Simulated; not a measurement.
Reactions of F2H4OSiSn (`[F][SnH]([F])[O][SiH3]`).

Computed with an electronic-structure code on PBE0-D4/def2-TZVP structures; ΔE is electronic, products minus reactants. CBS: MP2 limit from def2 TZ/QZ plus the TZ coupled-cluster correction, frozen cores. Double bonds are as drawn, so ΔE can hold a change between cis and trans. Elements past krypton have def2 core potentials. For Ge, Se, Sn outer-core shells are correlated without core-valence functions, which leaves a few kJ/mol of doubt a bond. Scalar relativity is left out up to krypton. One conformer a species, not always the lowest.

```
                                                                                     reaction  CCSD(T)/CBS(def2) (kJ/mol)
`[F][SnH]([F])[O][SiH3]` + `[OH][GeH2][SiH3]` → `[SiH3][O][GeH2][SiH3]` + `[OH][SnH]([F])[F]`                          -4
               `[F][SnH]([F])[O][SiH3]` + `N=C(O)F` → `O/C(F)=N/[SiH3]` + `[OH][SnH]([F])[F]`                          51
                     `[F][SnH]([F])[O][SiH3]` + `C=NCO` → `C=NCO[SiH3]` + `[OH][SnH]([F])[F]`                          11
                       `[F][SnH]([F])[O][SiH3]` + `CCBO` → `CCBO[SiH3]` + `[OH][SnH]([F])[F]`                          16
             `[F][SnH]([F])[O][SiH3]` + `N=C[SeH]` → `[SiH3]/N=C\[SeH]` + `[OH][SnH]([F])[F]`                           ?
```

Q: Fill in the missing values. (Estimate.)

A: The calculation gave: `[F][SnH]([F])[O][SiH3]` + `N=C[SeH]` → `[SiH3]/N=C\[SeH]` + `[OH][SnH]([F])[F]`: +55.2 kJ/mol.

Largest T1 diagnostic: 0.015, for `[OH][SnH]([F])[F]`.

Wall-clock times of runs on species here (6 to 14 atoms): PBE0-D4/def2-TZVP relaxation (12 runs), 13 s to 2.5 min each; PBE0-D4/def2-TZVP vibrational analysis (9 runs), 36 s to 4 min each. They ran on 2 to 4 threads of various AMD EPYC and Arm Neoverse processors (where recorded). Some hosts were shared, and the program was a development build.
